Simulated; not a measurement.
H3BClSi, SMILES `[SiH3][B-]Cl` (excited singlet) (charge -1, multiplicity 1). This singlet is an excited state, 0.08 eV above the relaxed triplet at the level frozen-core SC-NEVPT2@CASSCF(2e,2o)/aug-cc-pVTZ.

Z-matrix (Å, degrees):
```
Si
H 1 1.5032
H 1 1.5032 2 103.60
H 1 1.5227 2 103.52 3 -107.79
B 1 2.0697 2 108.82 3 115.64
Cl 5 1.8721 1 108.80 2 123.99
```
Charge -1, spin multiplicity 1.

The restricted HF start is unstable towards unrestricted orbitals.

**Question.** Give the natural occupations of the active orbitals, the CASSCF energy and the corrected energy for frozen-core SC-NEVPT2@CASSCF(6e,6o)/aug-cc-pVTZ // B3LYP-D3(BJ)/def2-TZVPD.

**Answer.** 
| Quantity | Value |
|---|---|
| natural occupations | 1.99, 1.98, 1.89, 0.09, 0.03, 0.02 |
| CASSCF energy | -774.9016 Ha |
| corrected energy | -775.2864 Ha |
